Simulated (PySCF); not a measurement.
Ga2(mu-Cl)2(H)4 (Cl2Ga2H4), SMILES [Cl][GaH2].[Cl][GaH2] (of the two monomers; the molecule is their bridged dimer), neutral, multiplicity 1.

Coordinates come from a B3LYP-D3(BJ)/def2-SVP optimisation. The isomer is the one that the SMILES or the coordinates give; other isomers of the formula were not compared.

Computed with CAM-B3LYP/def2-TZVP run with PySCF.

Symmetry labels are those of the subgroup C2v that the program uses (full group C2v).

Computed valence orbital energies around the gap with their symmetry:
```
orbital  symmetry  energy (eV)
-------  --------  -----------
HOMO−7         A2       -12.17
HOMO−6         A1       -12.05
HOMO−5         A1       -11.83
HOMO−4         B1       -11.05
HOMO−3         B1       -10.96
HOMO−2         B2       -10.73
HOMO−1         B2       -10.64
HOMO           A1        -9.82
LUMO           B1        -0.11
LUMO+1         B2         0.49
LUMO+2         A1         1.05
LUMO+3         A2         1.37
```
